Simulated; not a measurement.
All-electron atom: Cf86+ in [Ne] 3s2.

All-electron calculation, Dirac Kohn-Sham, LB94 model potential, spin-unpolarised, spherical densities, finite nucleus; Fermi nuclear charge, rms radius 5.84 fm (estimated from 0.836 A^(1/3) + 0.57 fm). Program: a radial shooting solver on a logarithmic mesh with Libxc functionals.

Energy parts (eV):
part                   energy
kinetic             823208.22
electron-nucleus  -1458408.14
Hartree              38211.89
(The LB94 potential has no energy functional, so no total or exchange-correlation energy is given.)

Orbitals (lengths in bohr, moments of r in powers of bohr; <r^-3> diverges for s and p1/2; r(90%) holds 90 % of the orbital's charge):
[
 {"orbital": "1s1/2", "occ.": "2", "eigenvalue (eV)": "-144663.8", "<1/r>": "138.0", "<r^4>": "1.378e-07", "r(90%)": "0.0231", "<r^-3>": "-"},
 {"orbital": "2s1/2", "occ.": "2", "eigenvalue (eV)": "-34644.29", "<1/r>": "35.84", "<r^4>": "0.00001713", "r(90%)": "0.0802", "<r^-3>": "-"},
 {"orbital": "2p1/2", "occ.": "2", "eigenvalue (eV)": "-33954.25", "<1/r>": "35.89", "<r^4>": "9.461e-06", "r(90%)": "0.0689", "<r^-3>": "-"},
 {"orbital": "2p3/2", "occ.": "4", "eigenvalue (eV)": "-28511.81", "<1/r>": "24.90", "<r^4>": "0.00001959", "r(90%)": "0.0829", "<r^-3>": "46210"},
 {"orbital": "3s1/2", "occ.": "2", "eigenvalue (eV)": "-14148.65", "<1/r>": "14.05", "<r^4>": "0.0004709", "r(90%)": "0.183", "<r^-3>": "-"},
 {"orbital": "3p1/2", "occ.": "0", "eigenvalue (eV)": "-13911.71", "<1/r>": "14.01", "<r^4>": "0.0003759", "r(90%)": "0.173", "<r^-3>": "-"},
 {"orbital": "3p3/2", "occ.": "0", "eigenvalue (eV)": "-12391.46", "<1/r>": "10.92", "<r^4>": "0.0006040", "r(90%)": "0.195", "<r^-3>": "14330"},
 {"orbital": "4s1/2", "occ.": "0", "eigenvalue (eV)": "-7588.784", "<1/r>": "7.300", "<r^4>": "0.005200", "r(90%)": "0.330", "<r^-3>": "-"}
]

The highest occupied level is 3s1/2 at -14148.7 eV. The density falls to 0.001 e/bohr^3 at r = 0.38 bohr. The electron density at the nucleus is 1.02e+07 e/bohr^3. Summed over all electrons, <r^2> = 0.05905 bohr^2, which gives a Langevin (diamagnetic) susceptibility term of -0.0468 x 10^-6 cm^3/mol. For comparison, the ionisation energy in NIST's Atomic Spectra Database is 14080 eV (theoretical). In exact Kohn-Sham theory the highest level is minus the ionisation energy, but local and semilocal functionals leave it too shallow, through self-interaction and a potential that decays too fast; potentials with the right tail come closer.

The run behind this took 0.07 s (wall time) on one thread (processor not recorded).
